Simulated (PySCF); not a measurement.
C3H2F2O2, SMILES O1C(F)(OC1=C)F.

Coordinates come from a TPSSh-D3(BJ)/def2-SVP optimisation. This is a generated structure with no PubChem entry under its InChIKey; it may be hypothetical.

The numbers are results of TDDFT-PBE/def2-SVPD (PySCF), not measurements.

Vertical excitations. Isolated molecule, no solvent. State labels are in the subgroup C2v.

| state | symmetry | energy (eV) | λ (nm) | f | main pairs |
|---|---|---|---|---|---|
| S1 | B2 | 6.48 | 191 | 0.009 | HOMO→LUMO+1 100 % |
| S2 | A2 | 7.01 | 177 | 0.000 | HOMO→LUMO+2 100 % |
| S3 | B2 | 7.16 | 173 | 0.020 | HOMO→LUMO+3 100 % |
| S4 | A1 | 7.32 | 169 | 0.404 | HOMO→LUMO 86 % |
| S5 | A2 | 8.02 | 155 | 0.000 | HOMO→LUMO+4 100 % |
| S6 | B2 | 8.24 | 150 | 0.001 | HOMO→LUMO+6 100 % |
| S7 | A1 | 8.29 | 150 | 0.032 | HOMO→LUMO+5 90 % |
| S8 | B1 | 8.32 | 149 | 0.019 | HOMO−1→LUMO 97 % |
| S9 | B2 | 8.49 | 146 | 0.025 | HOMO→LUMO+7 99 % |
| S10 | A2 | 8.73 | 142 | 0.000 | HOMO−1→LUMO+1 98 % |
| T1 | A1 | 4.77 | 260 | 0 | HOMO→LUMO 99 % |
| T2 | B2 | 6.33 | 196 | 0 | HOMO→LUMO+1 99 % |
| T3 | A2 | 6.70 | 185 | 0 | HOMO→LUMO+2 100 % |
| T4 | B2 | 7.05 | 176 | 0 | HOMO→LUMO+3 99 % |
Triplets are in the Tamm–Dancoff approximation, which puts them higher than full response would, so one can lie above its singlet here.
